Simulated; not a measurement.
A nudged elastic band was laid between two geometries of CH4BF + H3Si (11 atoms, charge 0, multiplicity 2).

Computed with UKS BHLYP-D4/def2-SVP.

```json
{"movable images": "5", "climbing image": "yes", "spring": "5.0 eV/Å²", "optimiser": "quadratic models (default)", "start path": "through a guess of the saddle point", "force threshold": "0.03 eV/Å", "iteration limit": "60", "end points": "relaxed"}
```

Image 0:

```xyz
11
Properties=species:S:1:pos:R:3
B 0.316 0.008 -0.612
H 1.005 0.000 0.374
F 0.954 0.024 -1.767
C -1.240 0.002 -0.565
H -1.586 -0.880 -0.011
H -1.594 0.865 0.013
H -1.709 0.013 -1.552
Si -0.502 -0.013 3.538
H -1.046 -1.186 4.262
H 0.973 -0.085 3.429
H -0.933 1.253 4.176
```

Image 6:

```xyz
11
Properties=species:S:1:pos:R:3
B 0.163 -0.414 -0.323
H -0.241 1.400 2.277
F 1.119 -0.419 -1.211
C -1.329 -0.150 -0.676
H -2.023 -0.530 0.075
H -1.458 0.940 -0.724
H -1.581 -0.557 -1.662
Si -0.046 0.222 3.155
H -1.017 -0.835 2.789
H 1.338 -0.285 3.025
H -0.287 0.629 4.561
```

Which bonds break or form, and what moves?

Bonds broken: B1–H2. Bonds formed: H2–Si8. CH4BF + H3Si becomes CH3BF + H4Si.

What energy profile does the band end with?

The forces met the threshold. The highest image is number 3 of 0 to 6, 17.6 kcal/mol above the first end and 4.2 kcal/mol above the last; the last end lies 13.4 kcal/mol above the first. The profile has 2 maxima (images 3, 5) with wells between them (image 4): this band takes more than one step, which may be the mechanism or a detour left from its start path. A structure lower than the first end lies on the path between it and the top, so the climb from that side starts below the end, which may itself be a saddle point or a shallow side well. A structure lower than the last end lies on the path between it and the top, so the climb from that side starts below the end, which may itself be a saddle point or a shallow side well. A vibrational analysis at the climbing image gives one clearly imaginary mode, 462i cm⁻¹: a first-order saddle point.

| image | path coordinate (Å) | energy (kcal/mol) | B1–H2 (Å) | H2–Si8 (Å) |
| --- | --- | --- | --- | --- |
| 0 | 0.00 | 0.0 | 1.20 | 3.50 |
| 1 | 1.96 | -0.6 | 1.20 | 3.19 |
| 2 | 3.92 | -0.9 | 1.20 | 3.36 |
| 3 | 5.88 | 17.6 | 1.44 | 1.63 |
| 4 | 8.14 | 13.2 | 2.86 | 1.48 |
| 5 | 10.41 | 14.1 | 2.62 | 1.48 |
| 6 | 12.67 | 13.4 | 3.20 | 1.48 |

What is the geometry of the highest image?


```xyz
11
Properties=species:S:1:pos:R:3
B 0.145 -0.161 -0.006
H 0.402 -0.745 1.290
F 0.995 0.841 -0.213
C -1.369 -0.033 -0.385
H -1.988 -0.831 0.032
H -1.793 0.936 -0.090
H -1.450 -0.091 -1.477
Si -0.003 -0.096 2.730
H -1.084 -0.941 3.278
H 1.226 -0.185 3.546
H -0.444 1.305 2.580
```

Run time: 5.1 min on 4 threads of Intel(R) Xeon(R) Platinum 8259CL CPU @ 2.50GHz (Skylake/Cascade Lake) (shared host), peak memory 0.29 GiB.
